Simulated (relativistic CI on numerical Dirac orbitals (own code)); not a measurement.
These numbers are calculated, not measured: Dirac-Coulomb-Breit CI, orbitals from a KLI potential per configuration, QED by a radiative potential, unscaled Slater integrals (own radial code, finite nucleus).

The strongest absorption lines from the ground level of an ion, among the configurations computed and to levels below about 284 eV (vacuum wavelength in nm, gf): 4.3736 (0.023), 4.3769 (0.49), 4.3812 (0.027), 4.3939 (0.089), 4.4041 (0.15), 4.4156 (0.014), 4.4285 (0.027), 4.4814 (0.059).

Q: Which ion is it?
A. At34+
B. At36+
C. Pb33+
D. Au30+

A: B. At36+ has 49 electrons and the ground level 4s2 4p6 4d10 4f3 4I°_9/2; the strongest line goes to 4s2 4p6 4d9 4f4 4I_9/2. The pattern of lines fixes the number of electrons, and along that sequence the line energies rise steadily with the charge (about as its square where n changes within one kind of shell, about linearly where n is kept but much faster in heavy ions where fine structure, which grows about as Z⁴, sets the gap, and irregularly where shells cross), which fixes Z. Configurations outside the model, such as inner-shell arrays, can give stronger lines. At this charge energies of transitions that change n are usually good to better than 1 %, and those within a shell (Δn = 0) to a few per cent. Terms inside the open d or f shell come out 10 to 20 % too wide with unscaled integrals.

LS names give the leading component of a level, which can be under half, so a name can repeat, a term be missing and a line seem to break the LS rules.

Time and hardware: the calculation behind this needed 4 s (wall time) on one thread (processor not recorded).
